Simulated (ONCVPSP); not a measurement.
**Transferability test, ONCV potential for americium (Am)**

americium (Am), optimised norm-conserving Vanderbilt (ONCV), made with ONCVPSP 4.0.1 (LDA (Perdew-Wang 92), scalar-relativistic). Core [Xe] 4f14 5d10, reference 5f7 6s2 6p6 7s1.5 7p0.5. Waves: 6s+7s: rc 2.50 bohr, ncon 4, nbas 8, qcut 4.1 1/bohr, 3 projectors, debl 3.1 Ha; 6p+7p: rc 2.50 bohr, ncon 4, nbas 8, qcut 5.2 1/bohr, 2 projectors; d scattering state at 0.12 Ha: rc 2.10 bohr, ncon 5, nbas 8, qcut 4.6 1/bohr, 2 projectors, debl 1.3 Ha; 5f: rc 1.80 bohr, ncon 5, nbas 10, qcut 9.5 1/bohr, 2 projectors, debl 2.6 Ha. Local part: polynomial inside 1.20 bohr (lpopt 4, dvloc0 1 Ha). Core correction: Teter function, fcfact 4, rcfact 1.8.

In the d channel the program set the typed energies aside and used 0.050, 1.350 Ha.

Energies are relative to the spin-unpolarised reference configuration 5f7 6s2 6p6 7s1.5 7p0.5; without spin polarisation the order of configurations can differ from experiment.

```tsv
valence configuration	charge	ΔE all-electron (eV)	error AE − PS (meV)
5f7 6s2 6p6 7s2 7p0	0	-1.559	+0.9
5f7 6s2 6p6 7s1 7p0	+1	5.082	-3.9
5f7 6s2 6p6 7s0 7p0	+2	17.215	-16
5f6 6s2 6p6 6d1 7s2 7p0	0	1.059	+65
```

Note: no bound ghost flagged; GHOST(+) flagged for p at 74.9 eV, s at 80.9 eV, d at 122.5 eV.

Timing: the ONCVPSP run behind this took 9.7 s of wall time on one thread (processor not recorded).
